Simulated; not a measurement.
Gas-phase electronic energies from the program, PBE0-D4/def2-TZVP geometries. CBS: MP2 limit from def2 TZ/QZ plus the TZ coupled-cluster correction, frozen cores. This one scheme is used for every species, atoms too. For atomizations the MP2-based limit and the directly extrapolated one differ by several kJ/mol either way, and by 10 to 25 for some Ge, Se and Sn compounds, so smaller differences from it don't rank the levels. Functionals use def2-TZVPP. No spin–orbit coupling; open shells (•) take unrestricted orbitals. Spin–orbit coupling would lower the free atoms: a little for B, C, Si; clearly for Br. For Br outer-core shells are correlated without core-valence functions, so the limit isn't a true one: a few kJ/mol of doubt a bond, and 10 to 20 or more in all where bonds break to atoms. Scalar relativity is left out up to krypton.

Reaction (atomization): `CB([SiH3])Br` → B• + Br• + C• + 6 H• + Si•

CCSD(T)/CBS gives +34.65 eV.

Question: Another level gave +34.77 eV. Which?
A. B2PLYP/def2-TZVPP
B. r2SCAN-D4/def2-TZVPP
C. r2SCANh-D4/def2-TZVPP
D. HF/def2-TZVPP

Answer: C. r2SCANh-D4 34.77, B2PLYP 34.26, HF/def2-TZVPP 26.76, r2SCAN-D4 34.89 eV.

Largest T1 diagnostic among the species: 0.014.

In def2-TZVPP, CCSD(T) changes the Hartree–Fock value by +7.09 eV (the triples alone add +0.39 eV) and MP2 changes it by +7.32 eV; breaking electron pairs costs correlation energy, which Hartree–Fock lacks. The D4 term adds +0.36 eV with B3LYP and +0.19 eV with PBE0; it sums over pairs of atoms, weighted by their polarisabilities, and B3LYP, whose exchange is more repulsive, gets the larger term.

B3LYP here is the variant with VWN-RPA as its local correlation; programs differ in this.

Wall times of runs on species here (10 atoms): PBE0-D4/def2-TZVPP single point, 1.1 s; r2SCAN-D4/def2-TZVPP single point, 1.4 s; r2SCANh-D4/def2-TZVPP single point, 1.6 s; CCSD(T)/def2-TZVPP single point, 34 s; PBE0-D4/def2-TZVP relaxation, 38 s; PBE0-D4/def2-TZVP vibrational analysis, 50 s. They ran on 4 threads of AMD EPYC 9R45. The hosts were shared with other jobs. The program was a development build.
